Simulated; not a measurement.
Results of a calculation; reference values are marked as such.
Ionisation ladder of neon, from Ne I to Ne X. Each ion is in the ground configuration listed by NIST, and IE = E(next ion) - E(this ion), with E = 0 for the bare nucleus. Code: a radial shooting solver on a logarithmic mesh with Libxc functionals. Model: scalar-relativistic Kohn-Sham, PBEsol, spin-polarised, spherical densities, finite nucleus; open shells are filled with parallel spins first; Fermi nuclear charge, rms radius 3.0055 fm.

species  configuration  E (hartree)  IE, Delta-SCF (eV)  IE, NIST (eV)       kind  error (eV)
Ne I              [Ne]   -128.67179              21.890         21.565       exp.      +0.325
Ne II     [He] 2s2 2p5   -127.86735              41.243         40.963       exp.      +0.280
Ne III    [He] 2s2 2p4   -126.35170              63.070         63.423       exp.      -0.353
Ne IV     [He] 2s2 2p3   -124.03391              97.508         97.190  semi-emp.      +0.318
Ne V      [He] 2s2 2p2   -120.45056              126.82         126.25       exp.        +0.6
Ne VI     [He] 2s2 2p1   -115.79009              157.84         157.93       exp.        -0.1
Ne VII        [He] 2s2   -109.98970              204.98         207.27       exp.        -2.3
Ne VIII       [He] 2s1   -102.45683              239.09         239.10  semi-emp.        0.0
Ne IX             [He]    -93.67041              1191.6         1195.8     theory        -4.2
Ne X               1s1    -49.87819              1357.3         1362.2     theory        -4.9

Reference values: NIST Atomic Spectra Database (exp. = measured, semi-emp. = semi-empirical, theory = theoretical value adopted there). The ionisation energy per charge of the ion left behind rises most, in proportion, at Ne IX ([He]), from 29.886 to 132.41 eV. Against the entries that are not theoretical the mean signed error is +0.2 % and the largest +1.5 %. Open shells are spherical and high-spin; term and fine-structure splittings are not resolved.

Timing: 10 timed runs behind this needed 0.02 to 0.08 s of wall time each (median 0.05 s), on one thread (processor not recorded).
